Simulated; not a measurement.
Ga(TeMe2)F3 (C₂H₆F₃GaTe), 13 atoms. Hardware: 4 threads of Arm Neoverse V1 on a shared host.

In the def2 sets Te takes a core potential; there is no spin–orbit coupling. Correlated methods freeze 18 core orbitals; core or outer-core shells of Ga, Te are correlated, in sets that lack core-valence functions.

Task: How many basis functions does each of these runs have, and roughly what does it cost? PBE-D4/def2-SVP, charge 0 singlet, relaxation, 6 steps; PBE-D4/def2-TZVP, charge 0 singlet, energy, from earlier orbitals; PBE0-D4/def2-SVP, charge 0 singlet, energy, from earlier orbitals; RPA@PBE/def2-TZVP, charge 0 singlet, energy, from earlier orbitals; CCSD(T)/def2-SVP, charge 0 singlet, energy, from earlier orbitals; PBE-D4/def2-TZVP, charge 0 triplet at the geometry of the charge 0 singlet, energy, from earlier orbitals; PBE-D4/def2-SVP, charge 0 singlet, energy, from earlier orbitals; PBE0-D4/def2-TZVP, charge 0 triplet at the geometry of the charge 0 singlet, energy; BHLYP-D4/def2-TZVP, charge 0 singlet, energy and forces, from earlier orbitals; BHLYP-D4/def2-TZVP, charge 1 doublet at the geometry of the charge 0 singlet, energy, from earlier orbitals; PBE0-D4/def2-TZVP, charge 1 doublet at the geometry of the charge 0 singlet, energy; MP2/def2-TZVP, charge 0 singlet, energy, from earlier orbitals.

Result: Other jobs shared the machine, so times can vary by a factor of up to 3. A dash marks memory too small to be measured apart from the calling script's.

| run | functions | fitting or Cholesky vectors | wall time | peak host memory (GiB) |
| --- | --- | --- | --- | --- |
| PBE-D4/def2-SVP, charge 0 singlet, energy, from earlier orbitals | 158 | 1783 | 1.9 s | – |
| PBE0-D4/def2-SVP, charge 0 singlet, energy, from earlier orbitals | 158 | 1638 | 3.6 s | – |
| PBE-D4/def2-TZVP, charge 0 singlet, energy, from earlier orbitals | 289 | 1846 | 4 s | – |
| MP2/def2-TZVP, charge 0 singlet, energy, from earlier orbitals | 289 | 2118 | 9.5 s | 1 |
| PBE-D4/def2-SVP, charge 0 singlet, relaxation, 6 steps | 158 | 1783 | 12 s | – |
| BHLYP-D4/def2-TZVP, charge 0 singlet, energy and forces, from earlier orbitals | 289 | 2189 | 13 s | 1.3 |
| RPA@PBE/def2-TZVP, charge 0 singlet, energy, from earlier orbitals | 289 | 2118 | 14 s | 1 |
| PBE-D4/def2-TZVP, charge 0 triplet at the geometry of the charge 0 singlet, energy, from earlier orbitals | 289 | 1846 | 21 s | 1.2 |
| PBE0-D4/def2-TZVP, charge 1 doublet at the geometry of the charge 0 singlet, energy | 289 | 1943 | 23 s | 1.5 |
| BHLYP-D4/def2-TZVP, charge 1 doublet at the geometry of the charge 0 singlet, energy, from earlier orbitals | 289 | 2189 | 25 s | 1.4 |
| PBE0-D4/def2-TZVP, charge 0 triplet at the geometry of the charge 0 singlet, energy | 289 | 1943 | 93 s | 1.6 |
| CCSD(T)/def2-SVP, charge 0 singlet, energy, from earlier orbitals | 158 | 1638 | 95 s | 1.8 |
